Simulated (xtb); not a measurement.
ClF, charge +1, doublet, geometry from GFN2-xTB (a state made from the parent by changing its charge; the spin is typed, not shown lowest).

xtb was given this input:
```
$ xtb mol.xyz --gfn 0 --chrg 1 --uhf 1 --alpb ether --json

# file mol.xyz
2

F     -0.00000000    -0.00000000    -1.04610145
Cl     0.00000000     0.00000000     0.55381842
```

Question: What does this run give for the partial charges in atom order, total energy?

Answer: 
```json
{
  "partial_charges_in_atom_order": "F1 0.16, Cl2 0.84",
  "total_energy": "-6.1024 Eh"
}
```
